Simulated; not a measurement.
Kinetic energies: the exact non-interacting value of the Kohn-Sham orbitals and orbital-free approximations, as 100 (|E| - |E exact|)/|E exact|, negative where the magnitude is too small. Species: Ra2+ [Rn]; Cr [Ar] 3d5 4s1; Mg [Ne] 3s2. All-electron calculation, non-relativistic Kohn-Sham, PBE, spin-polarised, spherical densities, point nucleus. Program: a radial shooting solver on a logarithmic mesh with Libxc functionals. Every spin shell is full or empty, so the densities are truly spherical. Functionals are evaluated on that one density, not self-consistently.

\begin{tabular}{lrrr}
functional & Ra2+ & Cr & Mg \\ \hline
exact (hartree) & 23092.8 & 1043.36 & 199.594 \\
Thomas-Fermi & -4.46 & -6.70 & -7.92 \\
von Weizsacker & -65.72 & -46.58 & -33.74 \\
TF + vW & +29.82 & +46.72 & +58.34 \\
APBEK & +0.06 & +0.09 & +0.21 \\
revAPBEK & +0.19 & +0.37 & +0.64 \\
Perdew 92 & -0.64 & -0.76 & -0.55 \\
Thakkar & -0.79 & -0.38 & -0.03 \\
Pearson & -0.79 & -1.36 & -1.99 \\
\end{tabular}

Timing: 3 timed runs behind this took 0.15 to 0.34 s of wall time each, on one thread (processor not recorded).
